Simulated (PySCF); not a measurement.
Metal–ligand bonds in Zr(F)3–Y. Gas-phase values, no solvent. One relaxed conformer stands for each flexible species; it need not be the lowest. Multiplicities are imposed; where one is given, others were not computed. Strings in code marks are SMILES.

The HOMO from two functionals at the same geometries (TPSS-D3(BJ)/def2-SVP), both in PySCF: PBE-D3(BJ)/def2-TZVP and B3LYP-D3(BJ)/def2-TZVP. B3LYP has the VWN-RPA correlation part, as in Gaussian. 

```csv
species,B3LYP-D3(BJ)/def2-TZVP (eV)
Y = Cl,-9.72
Y = Br ([Zr(F)3(Br)]),-9.01
Y = OH ([Zr(F)3(OH)]),-9.98
Y = NH2,-7.93
Y = OCH3 ([Zr(F)3(OCH3)]),-8.92
Y = N(CH3)2 ([Zr(F)3(N(CH3)2)]),-6.88
```

### Question
What does PBE-D3(BJ)/def2-TZVP give for each?

### Answer

- Y = Cl: -8.53
- Y = Br ([Zr(F)3(Br)]): -7.95
- Y = OH ([Zr(F)3(OH)]): -8.48
- Y = NH2: -6.72
- Y = OCH3 ([Zr(F)3(OCH3)]): -7.57
- Y = N(CH3)2 ([Zr(F)3(N(CH3)2)]): -5.78
Over these rows, drawn at random from the members with no instability flagged (it was tested for open shells, ions and some series alone), PBE minus B3LYP-D3(BJ): mean +1.23 eV, from +1.06 eV to +1.50 eV.
